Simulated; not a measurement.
Ionisation ladder of selenium, from Se22+ to Se33+. Each ion is in the ground configuration listed by NIST, and IE = E(next ion) - E(this ion), with E = 0 for the bare nucleus. Method: Dirac Kohn-Sham, exchange-only PBE, spin-unpolarised, spherical densities, finite nucleus; open shells fill j = l - 1/2 first; Fermi nuclear charge, rms radius 4.14 fm; computed with a radial shooting solver on a logarithmic mesh with Libxc functionals.

| species | configuration | E (hartree) | IE, Delta-SCF (eV) | <r> HOMO (bohr) | IE, NIST (eV) | kind | error (eV) |
|---|---|---|---|---|---|---|---|
| Se22+ | [Ne] 3s2 | -2130.74601 | 990.42 | 0.479 | 990 | semi-emp. | +0.8 |
| Se23+ | [Ne] 3s1 | -2094.34881 | 1037.2 | 0.475 | 1036.4 | semi-emp. | +0.8 |
| Se24+ | [Ne] | -2056.23371 | 2540.5 | 0.168 | 2541 | semi-emp. | -0.2 |
| Se25+ | [He] 2s2 2p5 | -1962.87112 | 2677.9 | 0.166 | 2674 | semi-emp. | +3.9 |
| Se26+ | [He] 2s2 2p4 | -1864.46098 | 2817.5 | 0.164 | 2820 | semi-emp. | -2.5 |
| Se27+ | [He] 2s2 2p3 | -1760.91898 | 2959.2 | 0.162 | 2964 | semi-emp. | -4.8 |
| Se28+ | [He] 2s2 2p2 | -1652.16862 | 3153.5 | 0.156 | 3146 | semi-emp. | +7.5 |
| Se29+ | [He] 2s2 2p1 | -1536.28115 | 3301.4 | 0.154 | 3302 | semi-emp. | -0.4 |
| Se30+ | [He] 2s2 | -1414.95702 | 3513.8 | 0.181 | 3507 | semi-emp. | +6.8 |
| Se31+ | [He] 2s1 | -1285.82814 | 3633.1 | 0.179 | 3636.5 | theory | -3.5 |
| Se32+ | [He] | -1152.31525 | 15433.0 | 0.0437 | 15367.5 | theory | +65.5 |
| Se33+ | 1s1 | -585.16403 | 15923.1 | 0.0433 | 15968.1 | theory | -45.0 |

Reference values: NIST Atomic Spectra Database (exp. = measured, semi-emp. = semi-empirical, theory = theoretical value adopted there). Errors are taken from the NIST values before rounding. The ionisation energy per charge of the ion left behind rises most, in proportion, at Se32+ ([He]), from 113.53 to 467.67 eV. Against the entries that are not theoretical the mean signed error is +0.1 % and the largest +0.2 %. Spin polarisation and multiplet splitting are left out, so open shells lie too high by an amount that depends on their filling.

Beside tabulated values, note that spin-unpolarised runs miss the spin-polarisation part of the exchange energy of open shells.

Cost: 12 timed runs behind this took 0.01 to 0.04 s of wall time each (median 0.03 s), on one thread (processor not recorded).
